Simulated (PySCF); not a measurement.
Saddle point of CH$_{5}$BF$_{2}$O, closed shell (BHF₂ ([F][BH][F]) + CH₄O ([CH3][OH]) → CH₃BF₂O ([CH3][O][B]([F])[F]) + H₂; bonds formed: H2–H5; dative contacts that become bonds: B1–O6; bonds broken: B1–H2, H5–O6), PBE0-D4/def2-TZVP structure:

B1  (-0.711, 0.052, -0.988)
H2  (0.357, -0.164, -1.865)
F3  (-1.540, 0.938, -1.548)
F4  (-1.212, -1.142, -0.626)
H5  (0.727, 0.264, -0.986)
O6  (0.208, 0.687, 0.055)
C7  (0.489, -0.029, 1.257)
H8  (-0.389, -0.007, 1.901)
H9  (1.320, 0.471, 1.752)
H10  (0.751, -1.069, 1.049)
(Å)

Energies are electronic, without zero-point energy. Barriers and step energies count from the start structure reached by relaxing down the imaginary mode; all methods use the PBE0-D4 structures, on which another method's saddle can fall below an end. Program: PySCF 2.14 with density fitting (its default auxiliary sets; JK sets also for MP2 and CCSD(T)). Basis: def2-TZVPP, with def2-QZVPP for the basis limit. Cores are frozen in the correlated methods. B3LYP uses VWN-RPA correlation. Extrapolation: Hartree–Fock as exp(−7.88 √X), correlation as X^−2.97.

```csv
method,barrier (eV),step energy (eV)
SPW92,0.842,-0.477
PBE-D4,1.010,-0.705
r2SCAN-D4,1.116,-0.730
PBE0-D4,1.163,-0.678
B3LYP-D4,?,-0.785
BHLYP-D4,1.451,-0.752
wB97M-V,1.289,-0.700
HF,?,-0.910
MP2,?,-0.703
CCSD,1.426,-0.701
CCSD(T),1.349,-0.689
```

(1) Fill in the withheld barriers. (To be estimated.)

No T1 diagnostic of these runs exceeds 0.013. The end structure is not quite a true minimum (one mode of 27i cm⁻¹).

Answers

(1) Computed: HF 1.785; MP2 1.293; B3LYP-D4 1.264 eV. Each is the energy of the saddle less that of the start structure, by the same method.

For comparison, the barrier by CCSD(T) at an estimated basis limit (MP2 extrapolated from triple and quadruple zeta, plus CCSD(T) − MP2 in triple zeta) is 1.346 eV.

The step is the kind of ligand exchange by which a precursor binds to a hydroxyl group, or is hydrolysed, in atomic layer deposition of oxides.

Labels in which every atom is bracketed show which atoms are joined, not bond orders.

For scale, one of the runs: CCSD(T)/def2-TZVPP, 225 basis functions, launched by `OMP_NUM_THREADS=4 python run.py`. Time: 25 min of wall clock on 4 CPU threads of an AMD EPYC; the host was shared. Peak host memory: 4.8 GiB.
